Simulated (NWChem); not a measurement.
Species: InAsH6; SMILES of its parts [AsH3].[InH3]

```xyz
8

In     0.0001    -1.2173     0.0000
H      1.7094    -1.3554     0.2895
H     -1.1064    -1.3487     1.3357
H     -0.6050    -1.3521    -1.6251
As     0.0002     1.7050    -0.0001
H      0.4214     2.4789     1.2315
H     -1.2799     2.4751    -0.2479
H      0.8521     2.4818    -0.9816
```
Atoms are numbered in this order, from 1.

Computed with NWChem. The geometry was optimised at PBE0/def2-SVP. def2 effective core potentials on In; no spin-orbit coupling. Level PBE/def2-SVP: energy and gradient on several grids; changes count from the extra-fine grid, which is no exact limit either.

Problem. Which is the coarsest grid (medium; xfine; xcoarse; coarse; fine) from which on the energy stays within 50 μHa and each gradient component within 100 μHa/bohr of xfine?

Solution. fine.
```tsv
grid	size of the energy change (μHa)	largest change of a gradient component (μHa/bohr)	time, medium = 1 (rough)
xcoarse	4000	20000	about 1
coarse	300	2000	about 1
medium	< 10	400	about 1
fine	< 10	< 30	about 1
xfine	< 10	< 30	2
```
